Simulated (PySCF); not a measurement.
Induced dipoles and field energies

Species: Co(SiH3)(CO)4, C₄H₃CoO₄Si (singlet state).
Cartesian coordinates in Å at the PBE0-D3(BJ)/def2-SVP level; atoms count from 1:
```
atom  x, y, z in Å
Co1    0.0011   -0.0010   -0.6180
Si2    0.0206   -0.0111    1.7101
H3     0.7623    1.1714    2.2482
H4     0.6821   -1.2440    2.2385
H5    -1.3705    0.0341    2.2582
C6    -0.0099    0.0075   -2.3949
O7    -0.0173    0.0096   -3.5330
C8     1.7617   -0.0072   -0.4035
O9     2.8968   -0.0106   -0.2807
C10   -0.8832    1.5149   -0.3698
O11   -1.4592    2.4882   -0.2155
C12   -0.8894   -1.5144   -0.3819
O13   -1.4645   -2.4895   -0.2356
```

Level: B3LYP/def2-SVPD (PySCF); nuclei fixed, core orbitals frozen in the response. Permanent dipole (0.000, 0.008, -0.250) D (1 au = 2.5417 D). Static polarisability (au):

```
x   110.11  -0.04  -0.06
y    -0.04 109.26  -0.08
z    -0.06  -0.08 128.85
```

Only the terms in μ and α are kept: μ(F) = μ + αF and ΔE = −μ·F − ½ F·αF.

(1) Apply 0.01 au along ±x, ±y and ±z in turn. Tabulate induced and total dipoles and both energy terms.

(2) For the field (-0.0020, -0.0060, 0.0030) au, what is the induced dipole, and what angle does it make with the field?

(3) At what field along the permanent dipole would the induced dipole along it equal the permanent one, in this linear picture?

(4) What field makes μF equal to kT at 298 K?

(5) A unit point charge sits 7 Å away. Estimate the induction energy −αe²/2R⁴ with the mean polarisability, treating the molecule as a point.

Results:

(1) 
| field along | induced x (D) | induced y (D) | induced z (D) | total size (D) | −μ·F (kJ/mol) | −½F·αF (kJ/mol) |
| --- | --- | --- | --- | --- | --- | --- |
| +x | 2.799 | -0.001 | -0.002 | 2.810 | 0.000 | -14.455 |
| −x | -2.799 | 0.001 | 0.002 | 2.810 | 0.000 | -14.455 |
| +y | -0.001 | 2.777 | -0.002 | 2.796 | -0.083 | -14.343 |
| −y | 0.001 | -2.777 | 0.002 | 2.780 | +0.083 | -14.343 |
| +z | -0.002 | -0.002 | 3.275 | 3.025 | +2.582 | -16.915 |
| −z | 0.002 | 0.002 | -3.275 | 3.525 | -2.582 | -16.915 |

(2) αF = (-0.560, -1.667, 0.984) D, at 3.9° to the field. The polarisability along this direction, F·αF/F², is 112.98 au, against a mean of 116.07 au.

(3) The polarisability along the dipole is 128.84 au, so F = 0.0984 au / 128.84 au = 0.0008 au = 0.04 V/Å; higher-order terms are ignored.

(4) kT = 0.9437 × 10⁻³ Eh, so F = 0.00959 au = 49.3 MV/cm.

(5) R = 13.23 bohr, so the energy is −116.1/(2 × 13.23⁴) Eh = -4.98 kJ/mol. The charge–dipole term at its most favourable orientation, −μe/R², is -1.48 kJ/mol.

Isolated species at its PBE0-D3(BJ)/def2-SVP geometry, gas phase.

These values come from a run that also computed excited states and ΔSCF ions. On one thread of an Arm Neoverse V1, no GPU, shared host with 32 logical CPUs at a one-minute load of 23, this took 10 min (grids of density and orbitals included) and 1.3 GiB of memory at its peak.
